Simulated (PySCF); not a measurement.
The gradient vanishes at this geometry of Fe2H6, here in pieces FeH3 + FeH3 (point group D3h).

```xyz
8

Fe    -0.0031     0.0000    -2.0359
Fe    -0.0031     0.0000     2.0357
H      1.5973     0.0000    -1.7494
H     -0.8033     1.3860    -1.7497
H     -0.8033    -1.3860    -1.7497
H      1.5974     0.0000     1.7495
H     -0.8033     1.3861     1.7497
H     -0.8033    -1.3861     1.7497
```
Charge 0, spin multiplicity 11.

Problem. Is this stationary point a minimum or a saddle point for PBE0-D3(BJ)/def2-SVP, unrestricted, density fitting as run in PySCF 2.14.0? Give the evidence from the Hessian.

Solution. Saddle of order 3, 191i, 191i, 42i cm⁻¹. Vibrational wavenumbers (cm⁻¹): 191i, 191i, 42i, 25, 50, 50, 309, 439, 584, 584, 599, 599 (the lowest ones). The lowest imaginary mode moves mainly H3, H6, H4, H7, H5. Stepping along it and relaxing lowers the energy by 41.7 kcal/mol: the atoms rearrange to a network that is three-dimensional, 9 bonds (2 Fe with 5 neighbours, 2 H with 2 neighbours), and the point group is then D2h (minimum). Grid noise in these wavenumbers is a few cm⁻¹. At the final point <S²> = 30.02. The multiplicity was held at 11; other spin states were not compared, and one may lie lower. At the first point: Which piece holds the spin is not read from the run.
